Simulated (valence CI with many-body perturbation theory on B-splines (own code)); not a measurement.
**Mt XXVIII: E2, E3, M1 decay**

Method: relativistic CI+MBPT: four valence electrons over a frozen Dirac-Fock core [Xe] 4f14 5d10, radial functions for each j: 7 s, 7 p, 7 d, 7 f, 4 g, 2 h, with the one-electron correlation potential Σ1, the two-electron term Σ2, the three-electron term Σ3, Breit, model QED; selected CI, second order for the rest, scaled by the run's own slope (own B-spline code, finite nucleus).

No measured spectrum was set against this ion. As an estimate, large intervals hold to a few tenths of a per cent, small ones and those within an open d or f shell to about a per cent. The start configuration was taken from a lighter ion of the sequence.

Lines 1 to 50 of 120 in falling wavelength, among levels below 269090 cm⁻¹, chosen from the decays that carry over 1 % of a level's rate. Wavelengths and rates use the calculated energies. Electric multipoles are in the length gauge, E1 and E2 with the static RPA response of the core. S is in atomic units (e²a₀⁴ for E2 and M2, e²a₀⁶ for E3), for M1 in squared Bohr magnetons. Weak lines are less certain than strong ones. Lines between different terms over intervals too small for the method are left out, as are lines whose strength nearly cancels. Where a level lies close to another of its J and parity, the split of strength between their lines is uncertain.

Levels are named by their leading jj configuration (3d3/2^4 stands for four electrons in 3d with j = 3/2), which in mixed levels can hold well under half, so a name can repeat and another be missing. Letters in brackets count levels of one name in rising energy.

| λ vac (nm) | Upper | Lower | Type | A (s⁻¹) | S (a.u.) |
| --- | --- | --- | --- | --- | --- |
| 3135 | (5f5/2^3 5f7/2) J=8 | (5f5/2^3 5f7/2) J=7 | M1 | 3.14e-01 | 6.10e+00 |
| 2023 | (5f5/2^3 6s) J=2 [a] | (5f5/2^3 6s) J=1 | M1 | 2.91e+00 | 4.47e+00 |
| 1991 | (5f5/2^3 5f7/2) J=7 | (5f5/2^3 5f7/2) J=6 [a] | M1 | 2.34e+00 | 1.03e+01 |
| 1426 | (5f5/2^3 6s) J=3 | (5f5/2^3 6s) J=2 [b] | M1 | 9.31e+00 | 7.01e+00 |
| 1002 | (5f5/2^3 6s) J=2 [b] | (5f5/2^3 6s) J=2 [a] | M1 | 1.41e+00 | 2.63e-01 |
| 851.2 | (5f5/2^3 6s) J=5 | (5f5/2^3 6s) J=4 | M1 | 4.96e+01 | 1.25e+01 |
| 720.4 | (5f5/2^2 5f7/2 6s) J=8 | (5f5/2^2 5f7/2 6s) J=7 [a] | M1 | 5.41e+01 | 1.28e+01 |
| 588.6 | (5f5/2^3 6s) J=3 | (5f5/2^3 6s) J=2 [a] | M1 | 2.18e+01 | 1.15e+00 |
| 578.6 | (5f5/2^3 5f7/2) J=6 [a] | (5f5/2^3 5f7/2) J=5 [a] | M1 | 1.50e+02 | 1.40e+01 |
| 532.8 | (5f5/2^3 6s) J=1 | (5f5/2^4) J=4 | E3 | 4.79e-11 | 5.57e-02 |
| 522.0 | (5f5/2^4) J=2 | (5f5/2^4) J=4 | E2 | 6.81e-03 | 1.18e-01 |
| 473.9 | (5f5/2^2 5f7/2 6s) J=7 [b] | (5f5/2^2 5f7/2 6s) J=7 [a] | M1 | 1.46e+01 | 8.66e-01 |
| 466.4 | (5f5/2^2 5f7/2 6s) J=7 [a] | (5f5/2^2 5f7/2 6s) J=6 [a] | M1 | 3.37e+02 | 1.90e+01 |
| 389.7 | (5f5/2^2 5f7/2 6s) J=6 [b] | (5f5/2^2 5f7/2 6s) J=5 [a] | M1 | 8.24e+01 | 2.35e+00 |
| 389.5 | (5f5/2^2 5f7/2 6s) J=6 [c] | (5f5/2^2 5f7/2 6s) J=5 [b] | M1 | 4.81e+01 | 1.37e+00 |
| 355.4 | (5f5/2^2 5f7/2 6s) J=2 [a] | (5f5/2^3 6s) J=2 [b] | M1 | 1.25e+02 | 1.04e+00 |
| 348.0 | (5f5/2^2 5f7/2 6s) J=6 [b] | (5f5/2^2 5f7/2 6s) J=6 [a] | M1 | 1.33e+01 | 2.70e-01 |
| 344.3 | (5f5/2^2 5f7/2 6s) J=3 [a] | (5f5/2^3 6s) J=2 [b] | M1 | 1.18e+02 | 1.25e+00 |
| 305.2 | (5f5/2 5f7/2^2 6s) J=8 [a] | (5f5/2^2 5f7/2 6s) J=7 [b] | M1 | 2.42e+02 | 4.33e+00 |
| 302.0 | (5f5/2 5f7/2^2 6s) J=7 [a] | (5f5/2^2 5f7/2 6s) J=6 [b] | M1 | 1.35e+02 | 2.07e+00 |
| 269.3 | (5f5/2^2 5f7/2 6s) J=4 [c] | (5f5/2^3 6s) J=3 | M1 | 1.51e+03 | 9.84e+00 |
| 266.4 | (5f5/2^2 5f7/2^2) J=6 [a] | (5f5/2^3 5f7/2) J=6 [a] | M1 | 4.35e+02 | 3.96e+00 |
| 262.6 | (5f5/2^2 5f7/2^2) J=5 [a] | (5f5/2^3 5f7/2) J=5 [b] | M1 | 4.53e+02 | 3.34e+00 |
| 262.4 | (5f5/2^2 5f7/2 6s) J=2 [a] | (5f5/2^3 6s) J=2 [a] | M1 | 3.46e+02 | 1.16e+00 |
| 258.0 | (5f5/2^3 5f7/2) J=1 [a] | (5f5/2^4) J=2 | M1 | 1.21e+03 | 2.30e+00 |
| 256.3 | (5f5/2^2 5f7/2 6s) J=3 [a] | (5f5/2^3 6s) J=2 [a] | M1 | 7.68e+02 | 3.36e+00 |
| 255.5 | (5f5/2^3 5f7/2) J=4 [c] | (5f5/2^3 5f7/2) J=3 [b] | M1 | 7.56e+02 | 4.21e+00 |
| 254.6 | (5f5/2^2 5f7/2 6s) J=1 [a] | (5f5/2^3 6s) J=2 [b] | M1 | 2.16e+02 | 3.96e-01 |
| 253.4 | (5f5/2 5f7/2^2 6s) J=6 [a] | (5f5/2^2 5f7/2 6s) J=6 [b] | M1 | 3.87e+02 | 3.03e+00 |
| 252.5 | (5f5/2 5f7/2^2 6s) J=5 [a] | (5f5/2^2 5f7/2 6s) J=4 [c] | M1 | 5.07e+02 | 3.33e+00 |
| 252.5 | (5f5/2^3 5f7/2) J=1 [b] | (5f5/2^4) J=0 | M1 | 1.58e+03 | 2.83e+00 |
| 250.1 | (5f5/2 5f7/2^2 6s) J=8 [a] | (5f5/2^2 5f7/2 6s) J=8 | M1 | 9.97e+02 | 9.83e+00 |
| 247.5 | (5f5/2 5f7/2^2 6s) J=7 [a] | (5f5/2^2 5f7/2 6s) J=7 [a] | M1 | 4.90e+02 | 4.13e+00 |
| 242.7 | (5f5/2^2 5f7/2^2) J=7 [a] | (5f5/2^3 5f7/2) J=7 | M1 | 1.09e+03 | 8.63e+00 |
| 239.7 | (5f5/2^2 5f7/2 6s) J=6 [a] | (5f5/2^3 6s) J=5 | M1 | 2.95e+03 | 1.96e+01 |
| 238.0 | (5f5/2 5f7/2^2 6s) J=4 [a] | (5f5/2^2 5f7/2 6s) J=3 [b] | M1 | 3.63e+02 | 1.64e+00 |
| 236.0 | (5f5/2^3 5f7/2) J=5 [a] | (5f5/2^4) J=4 | M1 | 2.98e+03 | 1.60e+01 |
| 235.9 | (5f5/2^2 5f7/2 6s) J=6 [c] | (5f5/2^2 5f7/2 6s) J=5 [a] | M1 | 7.40e+01 | 4.68e-01 |
| 235.1 | (5f5/2^2 5f7/2 6s) J=7 [b] | (5f5/2^2 5f7/2 6s) J=6 [a] | M1 | 8.38e+01 | 6.05e-01 |
| 232.3 | (5f5/2^2 5f7/2 6s) J=2 [a] | (5f5/2^3 6s) J=1 | M1 | 9.36e+02 | 2.17e+00 |
| 231.0 | (5f5/2^2 5f7/2^2) J=8 [a] | (5f5/2^3 5f7/2) J=8 | M1 | 1.74e+03 | 1.35e+01 |
| 230.9 | (5f5/2 5f7/2^2 6s) J=5 [a] | (5f5/2^2 5f7/2 6s) J=4 [b] | M1 | 6.42e+02 | 3.22e+00 |
| 223.4 | (5f5/2^3 5f7/2) J=3 [a] | (5f5/2^4) J=2 | M1 | 5.62e+02 | 1.63e+00 |
| 223.3 | (5f5/2^2 5f7/2 6s) J=5 [a] | (5f5/2^3 6s) J=5 | M1 | 9.13e+01 | 4.14e-01 |
| 222.7 | (5f5/2 5f7/2^2 6s) J=4 [a] | (5f5/2^2 5f7/2 6s) J=4 [b] | M1 | 2.86e+02 | 1.06e+00 |
| 220.0 | (5f5/2^2 5f7/2 6s) J=6 [c] | (5f5/2^2 5f7/2 6s) J=6 [a] | M1 | 3.45e+01 | 1.77e-01 |
| 217.3 | (5f5/2^3 5f7/2) J=2 [a] | (5f5/2^4) J=2 | M1 | 1.25e+03 | 2.38e+00 |
| 217.2 | (5f5/2^2 5f7/2^2) J=4 [a] | (5f5/2^3 5f7/2) J=3 [b] | M1 | 4.37e+02 | 1.49e+00 |
| 217.2 | (5f5/2 5f7/2 6s^2) J=3 | (5f5/2^2 6s^2) J=2 | M1 | 1.76e+03 | 4.68e+00 |
| 216.7 | (5f5/2^2 5f7/2 6s) J=2 [c] | (5f5/2^3 6s) J=3 | M1 | 1.83e+02 | 3.45e-01 |

The run behind this took 4.1 min of wall time on one thread of Intel Xeon at 2.3 GHz. The host was shared with other jobs.
